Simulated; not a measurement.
C₆H₅CuN₂S⁺, that is Cu(py)(NCS) with one electron fewer. The state is a doublet with charge 1. Geometry r2SCAN-D4/def2-SVP, that of the neutral singlet; atoms count from 1.

```csv
atom,x (Å),y (Å),z (Å)
Cu1,-0.695,-1.670,-0.643
N2,-0.023,-0.047,-0.019
C3,0.891,-0.012,0.979
C4,1.415,1.179,1.469
C5,0.989,2.389,0.916
C6,0.046,2.356,-0.115
C7,-0.434,1.126,-0.554
H8,1.200,-0.979,1.386
H9,2.151,1.150,2.277
H10,1.384,3.341,1.281
H11,-0.320,3.273,-0.581
H12,-1.172,1.059,-1.358
N13,-1.336,-3.226,-1.238
C14,-1.762,-4.270,-1.634
S15,-2.333,-5.668,-2.165
```

**Question.** Estimate the Mulliken populations from the PBE0/def2-TZVP orbitals of the program.

**Answer.** 
| atom | charge (e) | spin (α − β) | d electrons |
| --- | --- | --- | --- |
| Cu1 | -0.10 | 0.11 | 9.73 |
| N2 | 0.03 | 0.00 | – |
| C3 | -0.01 | 0.00 | – |
| C4 | -0.10 | 0.00 | – |
| C5 | -0.09 | 0.01 | – |
| C6 | -0.10 | 0.00 | – |
| C7 | -0.01 | 0.00 | – |
| H8 | 0.17 | 0.00 | – |
| H9 | 0.18 | 0.00 | – |
| H10 | 0.18 | 0.00 | – |
| H11 | 0.18 | 0.00 | – |
| H12 | 0.17 | 0.00 | – |
| N13 | 0.10 | 0.35 | – |
| C14 | 0.21 | -0.19 | – |
| S15 | 0.18 | 0.72 | – |
Mulliken values and Mayer orders depend strongly on the basis.

**Question.** Where does the spin sit?

**Answer.** Summed by element: Cu 0.11, N 0.35, C -0.18, H 0.00, S 0.72, of 1 unpaired in all. Largest on single atoms: S15 0.72, N13 0.35, C14 -0.19.

**Question.** And the Mayer bond orders between bonded heavy atoms (over 0.3)?

**Answer.** Cu1–N2 0.83 (1.86 Å); Cu1–N13 1.01 (1.79 Å); N2–C3 1.31 (1.35 Å); N2–C7 1.31 (1.35 Å); C3–C4 1.47 (1.39 Å); C4–C5 1.44 (1.40 Å); C5–C6 1.44 (1.40 Å); C6–C7 1.47 (1.39 Å); N13–C14 2.13 (1.19 Å); C14–S15 1.70 (1.60 Å).
